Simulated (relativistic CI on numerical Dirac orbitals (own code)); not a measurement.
## Level scheme of Fm80+

These numbers are calculated, not measured: Dirac-Coulomb-Breit CI, separate exchange-only KLI orbitals for each configuration, a model potential for QED, unscaled Slater integrals (own radial code, finite nucleus).

Configurations in the expansion (outside the closed core [Ne]): 3s2 3p6 3d2, 3s2 3p5 3d3, 3s 3p6 3d3, 3s2 3p6 3d 4s, 3s2 3p6 3d 4p, 3s2 3p6 3d 4d, 3s2 3p5 3d2 4s, 3s2 3p6 3d 4f, 3s2 3p5 3d2 4p, 3s2 3p6 4s2, 3s2 3p5 3d2 4d, 3p6 3d4, 3p5 3d5, 3p5 3d4 4s. Double excitations out of closed p, d and f shells are left out; levels of such configurations are missing from the list, as are those of other unlisted configurations, and high levels can miss mixing partners. These lack a partner that the ground configuration has and come out too high: 3s2 3p5 3d2 4p, 3s2 3p5 3d2 4d.

The lowest level is 3s2 3p6 3d2 3F_2, with 69 % of that term; Hund's rules for 3s2 3p6 3d2 give 3F with J = 2, in agreement.

```tsv
No.	Configuration	Term	J	E (Ry)	%	Landé g	Lifetime (s)	jj configuration (%)
1	3s2 3p6 3d2	3F	2	0.0000	69	0.763		3d3/2^2 (100)
2	3s2 3p6 3d2	3P	0	2.7788	64		2.06e-02	3d3/2^2 (100)
3	3s2 3p6 3d2	3F	3	22.2081	100	1.059	3.98e-09	3d3/2 3d5/2 (100)
4	3s2 3p6 3d2	3P	2	23.3504	50	1.147	8.69e-09	3d3/2 3d5/2 (100)
5	3s2 3p6 3d2	1G	4	23.6824	77	1.033	8.86e-06	3d3/2 3d5/2 (100)
6	3s2 3p6 3d2	3P	1	24.0065	100	1.478	6.33e-09	3d3/2 3d5/2 (100)
7	3s2 3p5 3d3	3D°	2	30.1705	28	1.056	3.60e-11	3p3/2^3 3d3/2^3 (99)
8	3s2 3p5 3d3	3P°	1	30.9821	24	1.025	2.03e-11	3p3/2^3 3d3/2^3 (99)
9	3s2 3p5 3d3	3F°	3	31.2140	26	1.040	7.53e-11	3p3/2^3 3d3/2^3 (100)
10	3s2 3p5 3d3	3P°	0	31.2353	52		2.86e-07	3p3/2^3 3d3/2^3 (100)
11	3s2 3p6 3d2	3F	4	45.2623	77	1.168	3.10e-09	3d5/2^2 (100)
12	3s2 3p6 3d2	1D	2	46.3091	48	1.183	3.03e-09	3d5/2^2 (100)
13	3s2 3p6 3d2	1S	0	48.9850	64		2.55e-09	3d5/2^2 (100)
14	3s2 3p5 3d3	5F°	3	51.2923	38	1.236	4.64e-11	3p3/2^3 3d3/2^2 3d5/2 (100)
15	3s2 3p5 3d3	5G°	4	51.8726	33	1.164	9.46e-11	3p3/2^3 3d3/2^2 3d5/2 (100)
16	3s2 3p5 3d3	3P°	2	52.0948	22	1.364	5.39e-11	3p3/2^3 3d3/2^2 3d5/2 (100)
17	3s2 3p5 3d3	3H°	6	52.5343	41	1.082	2.99e-02	3p3/2^3 3d3/2^2 3d5/2 (100)
18	3s2 3p5 3d3	5D°	2	52.5589	39	1.198	1.51e-11	3p3/2^3 3d3/2^2 3d5/2 (99)
19	3s2 3p5 3d3	5D°	1	52.6471	39	0.982	2.03e-11	3p3/2^3 3d3/2^2 3d5/2 (100)
20	3s2 3p5 3d3	3G°	5	52.6630	34	1.114	4.19e-11	3p3/2^3 3d3/2^2 3d5/2 (99)
21	3s2 3p5 3d3	3G°	3	52.8745	42	1.038	4.39e-11	3p3/2^3 3d3/2^2 3d5/2 (100)
22	3s2 3p5 3d3	3F°	4	52.8999	26	1.031	3.89e-11	3p3/2^3 3d3/2^2 3d5/2 (100)
23	3s2 3p5 3d3	5D°	0	52.9096	41		4.02e-11	3p3/2^3 3d3/2^2 3d5/2 (99)
24	3s2 3p5 3d3	3G°	4	53.5634	37	1.073	1.13e-10	3p3/2^3 3d3/2^2 3d5/2 (100)
25	3s2 3p5 3d3	3D°	2	53.8385	34	1.193	3.85e-11	3p3/2^3 3d3/2^2 3d5/2 (100)
26	3s2 3p5 3d3	3S°	1	53.9704	32	1.618	1.38e-11	3p3/2^3 3d3/2^2 3d5/2 (100)
27	3s2 3p5 3d3	3G°	3	54.0509	27	1.103	2.28e-11	3p3/2^3 3d3/2^2 3d5/2 (99)
28	3s2 3p5 3d3	1H°	5	54.3544	33	1.046	9.96e-11	3p3/2^3 3d3/2^2 3d5/2 (100)
29	3s2 3p5 3d3	3F°	4	55.9702	47	1.191	9.25e-11	3p3/2^3 3d3/2^2 3d5/2 (99)
30	3s2 3p5 3d3	3P°	2	56.4394	27	1.143	1.54e-12	3p3/2^3 3d3/2^2 3d5/2 (99)
31	3s2 3p5 3d3	3G°	3	57.2574	48	0.916	2.31e-13	3p3/2^3 3d3/2^2 3d5/2 (99)
32	3s2 3p5 3d3	3D°	1	57.2722	47	0.705	2.12e-13	3p3/2^3 3d3/2^2 3d5/2 (99)
33	3s2 3p5 3d3	3F°	2	57.5236	47	0.865	2.23e-13	3p3/2^3 3d3/2^2 3d5/2 (99)
34	3s2 3p5 3d3	3D°	3	57.6868	40	1.155	1.14e-12	3p3/2^3 3d3/2^2 3d5/2 (99)
35	3s2 3p5 3d3	3D°	1	60.4258	35	0.995	1.82e-13	3p3/2^3 3d3/2^2 3d5/2 (99)
36	3s2 3p5 3d3	5F°	4	73.6458	34	1.233	1.24e-10	3p3/2^3 3d3/2 3d5/2^2 (100)
37	3s2 3p5 3d3	5G°	5	74.0658	50	1.201	2.80e-11	3p3/2^3 3d3/2 3d5/2^2 (99)
38	3s2 3p5 3d3	5G°	6	74.4097	47	1.161	3.97e-09	3p3/2^3 3d3/2 3d5/2^2 (100)
39	3s2 3p5 3d3	3D°	2	74.4757	31	1.156	5.57e-11	3p3/2^3 3d3/2 3d5/2^2 (100)
40	3s2 3p5 3d3	3I°	7	75.0439	100	1.118	1.10e-08	3p3/2^3 3d3/2 3d5/2^2 (100)
41	3s2 3p5 3d3	3G°	5	75.3241	36	1.139	4.12e-11	3p3/2^3 3d3/2 3d5/2^2 (100)
42	3s2 3p5 3d3	3G°	3	75.3854	24	1.138	4.05e-12	3p3/2^3 3d3/2 3d5/2^2 (100)
43	3s2 3p5 3d3	3F°	4	75.4273	29	1.196	1.19e-11	3p3/2^3 3d3/2 3d5/2^2 (100)
44	3s2 3p5 3d3	3P°	1	75.5085	60	1.478	2.21e-11	3p3/2^3 3d3/2 3d5/2^2 (99)
45	3s2 3p5 3d3	3D°	2	75.5745	32	1.371	3.05e-12	3p3/2^3 3d3/2 3d5/2^2 (99)
```

Energies count from the lowest computed level; ° marks odd parity; lifetimes are radiative, by E1, M1, E2, M2, E3 decay to levels of this space only. Filled j subshells are mostly left out of the jj labels.

The mean weight of the leading LS term, summed over parents, in these 45 levels is 45 %, and that of the leading jj configuration (from the same eigenvectors) 100 %, so jj coupling describes them better and the LS labels are nominal.

At this charge energies of transitions that change n are usually good to better than 1 %, and those within a shell (Δn = 0) to a few per cent.

LS names give the leading component of a level, which can be under half, so a name can repeat, a term be missing and a line seem to break the LS rules.

The calculation behind this took 1.6 s of wall time on one thread of Arm Neoverse N1. The host was shared, so the time is rough.
